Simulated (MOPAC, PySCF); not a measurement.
C20H20In4, neutral singlet in the gas phase. In the def2 sets core potentials replace the inner electrons of In.

Cartesian coordinates (Å):
```xyz
44

In     1.9488     0.1826     1.2506
C      3.0150     1.4359     3.3393
C      3.6542     1.9831     2.1956
C      2.6867     2.7185     1.4624
C      1.4512     2.6274     2.1542
C      1.6542     1.8356     3.3143
H      3.4944     0.8417     4.1175
H      4.7096     1.8822     1.9427
H      2.8677     3.2836     0.5478
H      0.5186     3.1127     1.8649
H      0.9031     1.6024     4.0690
In     0.0024    -1.9208    -1.3150
C      1.6383    -3.5347    -2.6459
C      0.9053    -2.8397    -3.6438
C      1.2925    -1.4758    -3.6018
C      2.2624    -1.3266    -2.5767
C      2.4765    -2.5988    -1.9858
H      1.5891    -4.6048    -2.4441
H      0.1954    -3.2832    -4.3420
H      0.9326    -0.6859    -4.2613
H      2.7812    -0.4038    -2.3155
H      3.1857    -2.8231    -1.1888
In    -0.2851     1.7123    -1.5522
C     -1.6367     2.2985    -3.7687
C     -1.9882     0.9603    -3.4563
C     -2.7382     0.9736    -2.2517
C     -2.8522     2.3204    -1.8199
C     -2.1722     3.1400    -2.7581
H     -1.0826     2.6271    -4.6480
H     -1.7516     0.0788    -4.0525
H     -3.1827     0.1051    -1.7646
H     -3.3963     2.6669    -0.9410
H     -2.1005     4.2272    -2.7258
In    -1.6657     0.0265     1.6178
C     -3.1292    -1.5939     3.1264
C     -2.3130    -2.4414     2.3327
C     -0.9678    -2.2697     2.7502
C     -0.9519    -1.3160     3.8010
C     -2.2871    -0.8969     4.0326
H     -4.2149    -1.5150     3.0719
H     -2.6608    -3.1297     1.5621
H     -0.1028    -2.8053     2.3580
H     -0.0715    -0.9874     4.3533
H     -2.6139    -0.1898     4.7952
```
Charge 0, multiplicity 1.

All levels are single points at this geometry (PBE0-D3(BJ)/def2-SVP); Pople sets use spherical d functions. Orbital energies aren't observables, and empty levels follow the basis.

PM3 in MOPAC gives HOMO (eV) = -8.91.

Q: Estimate the HOMO (eV) from each of these levels: PBE-D3(BJ)/def2-SVP in PySCF; PBE0-D3(BJ)/def2-SVP in PySCF; AM1 in MOPAC; PM6 in MOPAC; PM7 in MOPAC.

A: 
```
level                          HOMO (eV)
-----------------------------  ---------
PBE-D3(BJ)/def2-SVP in PySCF       -5.40
PBE0-D3(BJ)/def2-SVP in PySCF      -6.30
AM1 in MOPAC                       -8.75
PM6 in MOPAC                       -8.93
PM7 in MOPAC                       -8.37
```
